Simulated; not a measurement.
Reaction (formal hydrolysis of a B–N bond): `[CH3][AlH][BH]N` + H₂O → `[CH3][AlH][BH]O` + NH₃

Isolated molecules relaxed with PBE0-D4/def2-TZVP; ΔE leaves out vibrations. CBS: MP2 limit from def2 TZ/QZ plus the TZ coupled-cluster correction, frozen cores. This one scheme is used for every species. Functionals use def2-TZVPP. One conformer a species, not always the lowest.

`[CH3][AlH][BH]N`:

Z-matrix (Å, degrees):
```
C
Al 1 1.959
H 1 1.096 2 110.7
H 1 1.092 2 113.5 3 -121.6
H 1 1.096 2 110.5 3 117.1
B 2 2.143 1 126.2 3 122.9
H 2 1.608 1 116.2 3 -57.1
N 6 1.391 2 118.6 1 179.7
H 6 1.204 2 125.9 1 -0.2
H 8 1.009 6 123.6 2 -180.0
H 8 1.007 6 123.4 2 0.0
```

H₂O:

Cartesian coordinates in Å:
```
O -0.006 -0.112 -0.373
H 0.539 0.572 0.023
H -0.533 -0.460 0.350
```

`[CH3][AlH][BH]O`:

```xyz
10

C     0.437    0.525   -1.544
Al   -0.567   -0.701   -0.384
B    -0.430   -0.525    1.777
O     0.332    0.430    2.368
H    -0.249    1.086   -2.189
H     1.060    1.255   -1.018
H     1.092   -0.037   -2.219
H    -1.468   -1.803   -1.108
H    -0.998   -1.233    2.569
H     0.791    1.003    1.748
```

NH₃:

Z-matrix (Å, degrees):
```
N
H 1 1.013
H 1 1.013 2 107.1
H 1 1.013 2 107.1 3 -114.5
```

```tsv
level	ΔE (kJ/mol)	difference from CCSD(T)/CBS
LDA (SPW92)	18.7	5.6
PBE-D4	14.1	1.0
BLYP-D4	10.5	-2.6
B97M-V	8.8	-4.3
PBE0-D4	14.8	1.7
r2SCANh-D4	12.4	-0.7
r2SCAN0-D4	13.1	0.0
ωB97X-V	9.6	-3.5
PBE-QIDH	13.7	0.6
r2SCAN	11.6	-1.5
r2SCAN0	12.9	-0.2
BHLYP	9.4	-3.7
MP2/def2-SVP	8.5	-4.6
HF/def2-TZVPP	3.8	-9.3
MP2/def2-TZVPP	13.2	0.1
MP2/def2-QZVPP	14.3	1.2
CCSD(T)/CBS	13.1	0
```

What do rigid-rotor, harmonic-oscillator terms from PBE0-D4/def2-TZVP frequencies (298.15 K, 1 bar) make of the CCSD(T)/CBS value? (Estimate.)

Computed: ΔZPE = +0.7 kJ/mol, ΔH = +13.5 kJ/mol, ΔS = 4 J/(mol·K), ΔG = +12.1 kJ/mol. Modes under 50 cm⁻¹ make the entropy rough.

Largest T1 diagnostic among the species: 0.013.

Leaving LDA and LC-ωPBE aside and taking each functional with its dispersion term where it has one, the values spread over 6.0 kJ/mol, from B97M-V to PBE0-D4. LDA lies +5.5 kJ/mol from PBE without D4. In def2-TZVPP, CCSD(T) changes the Hartree–Fock value by +7.2 kJ/mol (the triples alone add +0.7 kJ/mol) and MP2 changes it by +9.4 kJ/mol.

CCSD(T)/CBS has its own doubt, a few kJ/mol and more with outer-core shells, so smaller differences from it don't rank the levels.

Wall times of runs on species here (3 to 11 atoms): BLYP-D4/def2-TZVPP single point (4 runs), 0.2 to 5 s each; PBE-D4/def2-TZVPP single point (4 runs), 0.25 to 5.5 s each; r2SCANh-D4/def2-TZVPP single point (4 runs), 0.4 to 10 s each; CCSD(T)/def2-QZVPP single point (2 runs), 1.4 to 10 s each; MP2/def2-QZVPP single point (2 runs), 23 to 43 s each; PBE0-D4/def2-TZVP vibrational analysis (4 runs), 0.8 s to 4.4 min each. They ran on 2 threads of various AMD EPYC and Arm Neoverse processors (where recorded). Some hosts were shared with other jobs. The program was a development build.
